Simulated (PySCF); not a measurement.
CH6AsB. Atoms are numbered in the order given.

```xyz
9

B     -1.1753     0.2814    -0.3342
As     0.5902    -0.5250     0.1713
H      0.1068    -1.4995     1.2263
H      1.0683     0.5469     1.1330
H     -2.0886    -0.4925    -0.5217
C     -1.3733     1.7998    -0.6278
H     -2.1134     2.1706     0.1088
H     -1.8564     1.9606    -1.6079
H     -0.4779     2.4343    -0.5531
```

The structure is a stationary point at r2SCAN-D4/def2-SVP.

Calculation: PySCF with PBE/def2-TZVPD.

Mulliken values depend strongly on the basis, most of all with diffuse functions as here. ESP charges are fitted to the potential on shells at 1.4 to 2.0 van der Waals radii. Atomic charges (e):

```tsv
atom	meta-Löwdin	Mulliken	ESP fit	IAO
B1	-0.05	-0.05	0.35	-0.04
As2	0.04	-0.38	-0.19	0.10
H3	0.02	0.15	0.04	0.00
H4	0.01	0.15	0.05	-0.01
H5	0.02	0.02	-0.11	0.02
C6	-0.45	-0.51	-0.68	-0.57
H7	0.15	0.20	0.16	0.18
H8	0.14	0.21	0.19	0.17
H9	0.12	0.21	0.19	0.15
```
